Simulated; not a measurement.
The numbers below are computed, except where a source is named.
U+, 91 electrons, occupied as [Rn] 5f3.5 7s1.5 (fractional occupations, a model configuration). Code: a radial shooting solver on a logarithmic mesh with Libxc functionals. Model: Dirac Kohn-Sham, PBE, spin-unpolarised, spherical densities, finite nucleus; open shells are shared between the two j in proportion to 2j + 1; Fermi nuclear charge, rms radius 5.8571 fm.

Radial electron density D(r) = 4 pi r^2 rho(r):

r (bohr)   D(r) (e/bohr)
0.0006411          12.55
0.0008829          19.43
0.001206           29.20
0.001661           43.26
0.002288           62.03
0.003125           84.49
0.004304           109.4
0.005927           131.1
0.008097           142.2
0.01115            139.0
0.01536            127.7
0.02098            127.9
0.02889            152.5
0.03978            177.4
0.05435            164.4
0.07485            143.6
0.1031             166.7
0.1408             158.6
0.1939             108.6
0.2671             121.5
0.3648             102.2
0.5024             49.65
0.6919             37.81
0.9529             23.91
1.302              13.01
1.793              7.321
2.469              2.766
3.373             0.9853
4.645             0.3581
6.396            0.06396
8.738           0.003659

D(r) has 4 maxima, at r = 0.00884, 0.0421, 0.117, 0.292 bohr, and minima at 0.0180, 0.0743, 0.208 bohr, inside which lie 2.07, 10.90, 30.14 electrons.

Run time: the run behind this took 0.18 s of wall time on one thread (processor not recorded).
